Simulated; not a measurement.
# Cost against result

Saddle point of C2H5AlF2, singlet (C₂H₅AlF₂ ([CH3][CH2][Al]([F])[F]) → AlHF₂ ([F][AlH][F]) + C₂H₄ (C=C); bonds formed: Al1–H4; bonds broken: Al1–C2, C3–H4), PBE0-D4/def2-TZVP structure:

Al1  (-0.698, 0.889, 0.450)
C2  (1.079, -0.110, 0.003)
C3  (0.095, -0.954, -0.522)
H4  (-1.508, -0.360, -0.293)
F5  (-0.823, 2.283, -0.425)
F6  (-0.974, 0.889, 2.078)
H7  (1.630, 0.536, -0.670)
H8  (1.532, -0.361, 0.955)
H9  (-0.118, -0.967, -1.585)
H10  (-0.215, -1.846, 0.010)
(Å)

Barriers are electronic and count from the start structure reached by relaxing down the imaginary mode.

Program: an electronic-structure code. Basis: as named in each row. Cores are frozen in the correlated methods. B3LYP uses VWN-RPA correlation. Extrapolation: Hartree–Fock as exp(−7.88 √X), correlation as X^−2.97.

Times are rough, for one single point on 4 threads of a shared host (Arm Neoverse V1).

The estimate by CCSD(T) at an estimated basis limit (MP2 extrapolated from triple and quadruple zeta, plus CCSD(T) − MP2 in triple zeta) is 181.8 kJ/mol.

```
      method       basis  time (s)  barrier (kJ/mol)  method less estimate
          HF      STO-3G   under 1             386.1                 204.3
      PBE-D4      STO-3G   under 1             283.8                 102.0
       SPW92    def2-SVP   under 1             154.8                 -27.0
    B3LYP-D4       6-31G   under 1             202.3                  20.5
      PBE-D4    def2-SVP   under 1             160.3                 -21.4
     PBE0-D4    def2-SVP   under 1             174.4                  -7.4
       SPW92  def2-TZVPP         1             156.0                 -25.8
      PBE-D4  def2-TZVPP         2             161.2                 -20.6
     BLYP-D4  def2-TZVPP         2             164.7                 -17.0
    BHLYP-D4  def2-TZVPP         2             184.9                   3.1
    B3LYP-D4  def2-TZVPP         2             173.6                  -8.2
     PBE0-D4  def2-TZVPP         3             172.9                  -8.9
CAM-B3LYP-D4  def2-TZVPP         3             181.8                   0.0
     wB97M-V    def2-SVP         4             180.1                  -1.7
   r2SCAN-D4  def2-TZVPP         4             159.4                 -22.4
     CCSD(T)    def2-SVP         4             188.8                   7.0
  r2SCAN0-D4  def2-TZVPP         4             170.7                 -11.1
  RPA on PBE  def2-TZVPP         4             173.9                  -7.9
      B2PLYP  def2-TZVPP         5             180.5                  -1.3
    PBE-QIDH  def2-TZVPP         5             184.5                   2.7
     wB97X-V  def2-TZVPP         7             181.9                   0.1
     wB97M-V  def2-TZVPP         8             178.7                  -3.1
      B97M-V  def2-TZVPP         9             161.1                 -20.7
         MP2  def2-QZVPP        18             191.3                   9.5
     CCSD(T)  def2-TZVPP       120             182.5                   0.7
```

All methods are single points on the PBE0-D4 structures.

No T1 diagnostic of these runs exceeds 0.015.

Such eliminations are a main way in which metal alkyl precursors decompose in metal-organic vapour deposition.

Labels in which every atom is bracketed show which atoms are joined, not bond orders.
